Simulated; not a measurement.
All-electron atom: Cf in [Hg] 5f10 6p5 7s2 6f1 (not the ground configuration). Calculated with a radial shooting solver on a logarithmic mesh with Libxc functionals: scalar-relativistic Kohn-Sham, RPBE, spin-unpolarised, spherical densities, finite nucleus; Fermi nuclear charge, rms radius 5.84 fm (estimated from 0.836 A^(1/3) + 0.57 fm).

Unscreened Slater integrals over Kohn-Sham orbitals (eV). Empty in this configuration: 6d.

integral,value
"F0(6f,6f)",1.5003
"F2(6f,6f)",0.85275
"F4(6f,6f)",0.57661
"F6(6f,6f)",0.42979
"F0(6f,7s)",1.8633
"G3(6f,7s)",0.023304
"F0(6f,5f)",1.8671
"F2(6f,5f)",0.025207
"F4(6f,5f)",0.0026461
"F6(6f,5f)",0.0011826
"G0(6f,5f)",0.0016831
"G2(6f,5f)",0.0015773
"G4(6f,5f)",0.0011451
"G6(6f,5f)",0.00086938
"F0(6f,6p)",1.8663
"F2(6f,6p)",0.043495
"G2(6f,6p)",0.00079748
"G4(6f,6p)",0.00067885
"F0(6f,6d)",1.8646
"F2(6f,6d)",0.12171
"F4(6f,6d)",0.026649
"G1(6f,6d)",0.021244
"G3(6f,6d)",0.012654
"G5(6f,6d)",0.0087879
"F0(7s,7s)",7.1658
"F0(7s,5f)",9.0580
"G3(7s,5f)",0.52939
"F0(7s,6p)",8.7588
"G1(7s,6p)",0.91874
"F0(7s,6d)",7.8221
"G2(7s,6d)",3.1515
"F0(5f,5f)",21.455
"F2(5f,5f)",10.536
"F4(5f,5f)",6.8421
"F6(5f,5f)",5.0107
"F0(5f,6p)",17.005
"F2(5f,6p)",7.4635
"G2(5f,6p)",4.9319
"G4(5f,6p)",3.6221
"F0(5f,6d)",11.385
"F2(5f,6d)",3.4189
"F4(5f,6d)",1.7609
"G1(5f,6d)",1.9202
"G3(5f,6d)",1.4161
"G5(5f,6d)",1.0594
"F0(6p,6p)",15.061
"F2(6p,6p)",8.2261
"F0(6p,6d)",10.855
"F2(6p,6d)",4.8361
"G1(6p,6d)",5.0828
"G3(6p,6d)",3.1605
"F0(6d,6d)",8.9980
"F2(6d,6d)",4.6439
"F4(6d,6d)",3.0397

Derived for the open shells (J is the average intra-shell exchange parameter used in DFT+U). 5f: F4/F2 = 0.649, F6/F2 = 0.476, J = (286 F2 + 195 F4 + 250 F6)/6435 = 0.8703 eV. 6p: J = F2/5 = 1.645 eV. 6f: F4/F2 = 0.676, F6/F2 = 0.504, J = (286 F2 + 195 F4 + 250 F6)/6435 = 0.07207 eV.

Run time: the calculation behind this took 0.47 s of wall time on one thread (processor not recorded).
